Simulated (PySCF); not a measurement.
PySCF input file for Ge(H)2(F)(Et) (C₂H₇FGe), SMILES C[CH2][GeH2][F], PBE/def2-TZVP. Coordinates come from a B3LYP-D3(BJ)/def2-SVP optimisation. One conformer was computed; it need not be the lowest.

```python
import numpy as np
from pyscf import gto, scf, dft, lo
from pyscf.data import radii
from pyscf.prop.polarizability import rks as pol

mol = gto.M(
    atom='''
    Ge    0.53991748    0.39649558   -0.17359866
    F     1.19848346   -0.85647786    0.87098601
    C    -1.23434275   -0.23237940   -0.71035807
    C    -2.13372661   -0.55182763    0.48775573
    H     0.48499244    1.67229251    0.69380812
    H     1.52967043    0.53889939   -1.34837292
    H    -1.68264319    0.54254429   -1.35624577
    H    -1.08586860   -1.12241029   -1.34406760
    H    -1.67286226   -1.31472989    1.13419458
    H    -2.31257932    0.34151698    1.10834361
    H    -3.11600361   -0.93242879    0.16423720
    ''',
    basis='def2-TZVP',
    charge=0,
    spin=0,
    max_memory=1600,
    verbose=4,
)
mf = dft.RKS(mol, xc='pbe').density_fit(auxbasis='def2-universal-jkfit')
mf.grids.level = 3
mf.conv_tol = 1e-10
mf.max_cycle = 100
mf.kernel()
mf.analyze()

# [left out here: the lines that compute and print the populations, bond orders and multipoles]
```

Output:

```
PySCF version 2.14.0

[INPUT] verbose = 4
[INPUT] num. atoms = 11
[INPUT] num. electrons = 60
[INPUT] charge = 0
[INPUT] spin (= nelec alpha-beta = 2S) = 0
[INPUT] symmetry False subgroup None
[INPUT] Mole.unit = angstrom
[INPUT] Symbol           X                Y                Z      unit          X                Y                Z       unit  Magmom
[INPUT]  1 Ge     0.539917480000   0.396495580000  -0.173598660000 AA    1.020296167065   0.749268055801  -0.328053922991 Bohr   0.0
[INPUT]  2 F      1.198483460000  -0.856477860000   0.870986010000 AA    2.264805504221  -1.618508587154   1.645925017228 Bohr   0.0
[INPUT]  3 C     -1.234342750000  -0.232379400000  -0.710358070000 AA   -2.332569741342  -0.439133422991  -1.342382202675 Bohr   0.0
[INPUT]  4 C     -2.133726610000  -0.551827630000   0.487755730000 AA   -4.032158917597  -1.042803088668   0.921724745387 Bohr   0.0
[INPUT]  5 H      0.484992440000   1.672292510000   0.693808120000 AA    0.916502884085   3.160174844061   1.311107329799 Bohr   0.0
[INPUT]  6 H      1.529670430000   0.538899390000  -1.348372920000 AA    2.890658173546   1.018372255795  -2.548055532580 Bohr   0.0
[INPUT]  7 H     -1.682643190000   0.542544290000  -1.356245770000 AA   -3.179734794464   1.025260118547  -2.562933062900 Bohr   0.0
[INPUT]  8 H     -1.085868600000  -1.122410290000  -1.344067600000 AA   -2.051994261265  -2.121048047494  -2.539919656901 Bohr   0.0
[INPUT]  9 H     -1.672862260000  -1.314729890000   1.134194580000 AA   -3.161251515521  -2.484479419880   2.143317128166 Bohr   0.0
[INPUT] 10 H     -2.312579320000   0.341516980000   1.108343610000 AA   -4.370141556133   0.645373559089   2.094465874812 Bohr   0.0
[INPUT] 11 H     -3.116003610000  -0.932428790000   0.164237200000 AA   -5.888393426056  -1.762035043760   0.310363327465 Bohr   0.0

nuclear repulsion = 294.393241384271
number of shells = 77
number of NR pGTOs = 294
number of NR cGTOs = 183
basis = def2-TZVP
ecp = {}


[settings echo left out]
[...]
MO #120 energy= 2.36712593305214   occ= 0
MO #121 energy= 2.3792015716445    occ= 0
MO #122 energy= 2.45416015588625   occ= 0
MO #123 energy= 2.47014314647975   occ= 0
MO #124 energy= 2.48442762679812   occ= 0
MO #125 energy= 2.50019537554551   occ= 0
MO #126 energy= 2.53233926947707   occ= 0
MO #127 energy= 2.57935767839013   occ= 0
MO #128 energy= 2.60175667981371   occ= 0
MO #129 energy= 2.62285141666224   occ= 0
MO #130 energy= 2.66748606781881   occ= 0
MO #131 energy= 2.68625127464953   occ= 0
MO #132 energy= 2.69492270371027   occ= 0
MO #133 energy= 2.72582540308085   occ= 0
MO #134 energy= 2.81719806331256   occ= 0
MO #135 energy= 2.86612095984208   occ= 0
MO #136 energy= 2.87259313264984   occ= 0
MO #137 energy= 2.93382804013925   occ= 0
MO #138 energy= 2.98526226171759   occ= 0
MO #139 energy= 2.98807261117179   occ= 0
MO #140 energy= 3.07303952126837   occ= 0
MO #141 energy= 3.10963570847241   occ= 0
MO #142 energy= 3.15234327588537   occ= 0
MO #143 energy= 3.16485891862677   occ= 0
MO #144 energy= 3.21839927750243   occ= 0
MO #145 energy= 3.23305371372922   occ= 0
MO #146 energy= 3.28284673116993   occ= 0
MO #147 energy= 3.29713647223369   occ= 0
MO #148 energy= 3.31615305845417   occ= 0
MO #149 energy= 3.33025086926892   occ= 0
MO #150 energy= 3.39256529019521   occ= 0
MO #151 energy= 3.42764082682422   occ= 0
MO #152 energy= 3.49598742952095   occ= 0
MO #153 energy= 3.6529686783058    occ= 0
MO #154 energy= 3.69133579113842   occ= 0
MO #155 energy= 3.79918894440585   occ= 0
MO #156 energy= 3.8051876096656    occ= 0
MO #157 energy= 3.87867397413048   occ= 0
MO #158 energy= 3.97030893465534   occ= 0
MO #159 energy= 4.10629289147515   occ= 0
MO #160 energy= 4.19230129619871   occ= 0
MO #161 energy= 4.23003069685587   occ= 0
MO #162 energy= 4.27958348401571   occ= 0
MO #163 energy= 4.30995981276766   occ= 0
MO #164 energy= 4.39839299399633   occ= 0
MO #165 energy= 4.5185015643963    occ= 0
MO #166 energy= 4.66377729330504   occ= 0
MO #167 energy= 4.86751662822552   occ= 0
MO #168 energy= 5.86590500844673   occ= 0
MO #169 energy= 6.76996394820574   occ= 0
MO #170 energy= 6.77122879535577   occ= 0
MO #171 energy= 6.77251339469593   occ= 0
MO #172 energy= 6.77737227501985   occ= 0
MO #173 energy= 6.81239904583122   occ= 0
MO #174 energy= 6.82517282747805   occ= 0
MO #175 energy= 6.85230885292611   occ= 0
MO #176 energy= 8.17017017328102   occ= 0
MO #177 energy= 8.17532270576022   occ= 0
MO #178 energy= 8.39450602845353   occ= 0
MO #179 energy= 8.41256555786864   occ= 0
MO #180 energy= 8.73427873886251   occ= 0
MO #181 energy= 21.9530496672982   occ= 0
MO #182 energy= 22.0046378681586   occ= 0
MO #183 energy= 56.4850539256242   occ= 0
 ** Mulliken pop on meta-lowdin orthogonal AOs  **
 ** Mulliken pop  **
pop of  0 Ge 1s           1.99998
pop of  0 Ge 2s           1.99965
pop of  0 Ge 3s           1.99890
pop of  0 Ge 4s           1.14100
pop of  0 Ge 5s           0.00561
pop of  0 Ge 6s           0.00106
pop of  0 Ge 2px          1.99995
pop of  0 Ge 2py          1.99995
pop of  0 Ge 2pz          1.99995
pop of  0 Ge 3px          1.99978
pop of  0 Ge 3py          1.99979
pop of  0 Ge 3pz          1.99979
pop of  0 Ge 4px          0.71649
pop of  0 Ge 4py          0.61688
pop of  0 Ge 4pz          0.69922
pop of  0 Ge 5px          0.00914
pop of  0 Ge 5py          0.01100
pop of  0 Ge 5pz          0.01023
pop of  0 Ge 6px          0.00012
pop of  0 Ge 6py          0.00018
pop of  0 Ge 6pz          0.00015
pop of  0 Ge 3dxy         1.99898
pop of  0 Ge 3dyz         1.99875
pop of  0 Ge 3dz^2        1.99911
pop of  0 Ge 3dxz         1.99880
pop of  0 Ge 3dx2-y2      1.99890
pop of  0 Ge 4dxy         0.00269
pop of  0 Ge 4dyz         0.00368
pop of  0 Ge 4dz^2        0.00430
pop of  0 Ge 4dxz         0.00386
pop of  0 Ge 4dx2-y2      0.00460
pop of  0 Ge 5dxy         0.00129
pop of  0 Ge 5dyz         0.00096
pop of  0 Ge 5dz^2        0.00233
pop of  0 Ge 5dxz         0.00098
pop of  0 Ge 5dx2-y2      0.00143
pop of  0 Ge 6dxy         0.00043
pop of  0 Ge 6dyz         0.00048
pop of  0 Ge 6dz^2        0.00022
pop of  0 Ge 6dxz         0.00077
pop of  0 Ge 6dx2-y2      0.00042
pop of  0 Ge 4f-3         0.00048
pop of  0 Ge 4f-2         0.00050
pop of  0 Ge 4f-1         0.00051
pop of  0 Ge 4f+0         0.00018
pop of  0 Ge 4f+1         0.00038
pop of  0 Ge 4f+2         0.00116
pop of  0 Ge 4f+3         0.00019
pop of  1 F 1s            1.99995
pop of  1 F 2s            1.87960
pop of  1 F 3s            0.00207
pop of  1 F 4s            0.00044
pop of  1 F 5s            0.00002
pop of  1 F 2px           1.91322
pop of  1 F 2py           1.82662
pop of  1 F 2pz           1.86541
pop of  1 F 3px           0.00251
pop of  1 F 3py           0.00176
pop of  1 F 3pz           0.00206
pop of  1 F 4px           0.00011
pop of  1 F 4py           0.00021
pop of  1 F 4pz           0.00016
pop of  1 F 3dxy          0.00092
pop of  1 F 3dyz          0.00151
pop of  1 F 3dz^2         0.00075
pop of  1 F 3dxz          0.00069
pop of  1 F 3dx2-y2       0.00081
pop of  1 F 4dxy          0.00015
pop of  1 F 4dyz          0.00026
pop of  1 F 4dz^2         0.00010
pop of  1 F 4dxz          0.00011
pop of  1 F 4dx2-y2       0.00012
pop of  1 F 4f-3          0.00001
pop of  1 F 4f-2          0.00004
pop of  1 F 4f-1          0.00003
pop of  1 F 4f+0          0.00002
pop of  1 F 4f+1          0.00001
pop of  1 F 4f+2          0.00003
pop of  1 F 4f+3          0.00002
pop of  2 C 1s            1.99985
pop of  2 C 2s            1.05918
pop of  2 C 3s            0.00166
pop of  2 C 4s            0.00170
pop of  2 C 5s            0.00014
pop of  2 C 2px           1.11945
pop of  2 C 2py           1.12610
pop of  2 C 2pz           1.07862
pop of  2 C 3px           0.00163
pop of  2 C 3py           0.00187
pop of  2 C 3pz           0.00171
pop of  2 C 4px           0.00049
pop of  2 C 4py           0.00034
pop of  2 C 4pz           0.00043
pop of  2 C 3dxy          0.00064
pop of  2 C 3dyz          0.00106
pop of  2 C 3dz^2         0.00055
pop of  2 C 3dxz          0.00050
pop of  2 C 3dx2-y2       0.00065
pop of  2 C 4dxy          0.00023
pop of  2 C 4dyz          0.00026
pop of  2 C 4dz^2         0.00009
pop of  2 C 4dxz          0.00023
pop of  2 C 4dx2-y2       0.00023
pop of  2 C 4f-3          0.00014
pop of  2 C 4f-2          0.00048
pop of  2 C 4f-1          0.00004
pop of  2 C 4f+0          0.00013
pop of  2 C 4f+1          0.00020
pop of  2 C 4f+2          0.00069
pop of  2 C 4f+3          0.00007
pop of  3 C 1s            1.99985
pop of  3 C 2s            1.03223
pop of  3 C 3s            0.00209
pop of  3 C 4s            0.00083
pop of  3 C 5s            0.00002
pop of  3 C 2px           1.09368
pop of  3 C 2py           1.13191
pop of  3 C 2pz           1.06622
pop of  3 C 3px           0.00223
pop of  3 C 3py           0.00180
pop of  3 C 3pz           0.00207
pop of  3 C 4px           0.00059
pop of  3 C 4py           0.00023
pop of  3 C 4pz           0.00040
pop of  3 C 3dxy          0.00052
pop of  3 C 3dyz          0.00097
pop of  3 C 3dz^2         0.00035
pop of  3 C 3dxz          0.00090
pop of  3 C 3dx2-y2       0.00068
pop of  3 C 4dxy          0.00014
pop of  3 C 4dyz          0.00026
pop of  3 C 4dz^2         0.00009
pop of  3 C 4dxz          0.00014
pop of  3 C 4dx2-y2       0.00017
pop of  3 C 4f-3          0.00021
pop of  3 C 4f-2          0.00058
pop of  3 C 4f-1          0.00003
pop of  3 C 4f+0          0.00010
pop of  3 C 4f+1          0.00021
pop of  3 C 4f+2          0.00071
pop of  3 C 4f+3          0.00006
pop of  4 H 1s            1.06100
pop of  4 H 2s            0.00373
pop of  4 H 3s            0.00069
pop of  4 H 2px           0.00007
pop of  4 H 2py           0.00144
pop of  4 H 2pz           0.00098
pop of  5 H 1s            1.05727
pop of  5 H 2s            0.00388
pop of  5 H 3s            0.00066
pop of  5 H 2px           0.00113
pop of  5 H 2py           0.00009
pop of  5 H 2pz           0.00126
pop of  6 H 1s            0.86911
pop of  6 H 2s            0.00356
pop of  6 H 3s            0.00234
pop of  6 H 2px           0.00027
pop of  6 H 2py           0.00031
pop of  6 H 2pz           0.00026
pop of  7 H 1s            0.86665
pop of  7 H 2s            0.00405
pop of  7 H 3s            0.00246
pop of  7 H 2px           0.00015
pop of  7 H 2py           0.00040
pop of  7 H 2pz           0.00023
pop of  8 H 1s            0.86902
pop of  8 H 2s            0.00423
pop of  8 H 3s            0.00255
pop of  8 H 2px           0.00014
pop of  8 H 2py           0.00032
pop of  8 H 2pz           0.00026
pop of  9 H 1s            0.87934
pop of  9 H 2s            0.00348
pop of  9 H 3s            0.00233
pop of  9 H 2px           0.00009
pop of  9 H 2py           0.00036
pop of  9 H 2pz           0.00026
pop of  10 H 1s           0.87430
pop of  10 H 2s           0.00370
pop of  10 H 3s           0.00236
pop of  10 H 2px          0.00046
pop of  10 H 2py          0.00012
pop of  10 H 2pz          0.00013
 [note: PySCF takes these on meta-Lowdin orbitals]
 ** Mulliken atomic charges  **
charge of    0Ge =      0.76479
charge of    1F =     -0.49973
charge of    2C =     -0.39935
charge of    3C =     -0.34028
charge of    4H =     -0.06792
charge of    5H =     -0.06429
charge of    6H =      0.12415
charge of    7H =      0.12607
charge of    8H =      0.12348
charge of    9H =      0.11414
charge of   10H =      0.11894
Dipole moment(X, Y, Z, Debye): -1.59427,  1.04806, -1.37113
Mulliken charges [ 0.4524 -0.3687 -0.3123 -0.3637 -0.0235 -0.018   0.1226  0.1288  0.1395
  0.1191  0.1238] spin [0. 0. 0. 0. 0. 0. 0. 0. 0. 0. 0.]
lowdin charges [ 0.4159 -0.1529 -0.4618 -0.3411 -0.0586 -0.058   0.1408  0.143   0.1282
  0.123   0.1214] spin [0. 0. 0. 0. 0. 0. 0. 0. 0. 0. 0.]
meta_lowdin charges [ 0.7648 -0.4997 -0.3993 -0.3403 -0.0679 -0.0643  0.1242  0.1261  0.1235
  0.1141  0.1189] spin [0. 0. 0. 0. 0. 0. 0. 0. 0. 0. 0.]
IAO charges [ 0.8909 -0.5203 -0.5084 -0.4246 -0.0971 -0.0927  0.1528  0.1554  0.1526
  0.1425  0.1489] spin [0. 0. 0. 0. 0. 0. 0. 0. 0. 0. 0.]
bond order Ge1-F2: Mayer 0.948, Wiberg (Lowdin) 1.475
bond order Ge1-C3: Mayer 0.932, Wiberg (Lowdin) 1.137
bond order Ge1-C4: Mayer 0.017, Wiberg (Lowdin) 0.163
bond order C3-C4: Mayer 1.004, Wiberg (Lowdin) 1.338
bond order Ge1-H5: Mayer 0.905, Wiberg (Lowdin) 0.936
bond order Ge1-H6: Mayer 0.909, Wiberg (Lowdin) 0.936
bond order C3-H7: Mayer 0.930, Wiberg (Lowdin) 0.855
bond order C3-H8: Mayer 0.935, Wiberg (Lowdin) 0.854
bond order C4-H9: Mayer 0.964, Wiberg (Lowdin) 0.903
bond order C4-H10: Mayer 0.966, Wiberg (Lowdin) 0.905
bond order C4-H11: Mayer 0.959, Wiberg (Lowdin) 0.903
dipole / D [-1.5943  1.0481 -1.3711] traceless quadrupole (Buckingham) / D A [[-0.1648  2.3361 -1.5429]
 [ 2.3361  0.3037  1.4576]
 [-1.5429  1.4576 -0.1389]]
ESP charges [ 0.403  -0.3008 -0.0045 -0.2505 -0.0639 -0.0752  0.0215  0.0433  0.0882
  0.0717  0.0672]
Isotropic polarizability 56.2109683271
Polarizability anisotropy 10.9551367695
 [note: PySCF takes this from the diagonal elements only, so it depends on the axes; the off-diagonal elements here (xy 5.39, xz -2.66, yz 0.60 bohr^3) make the true, rotation-invariant anisotropy larger]
```

Self-consistency was reached.

Cost: very roughly 110 core-seconds.
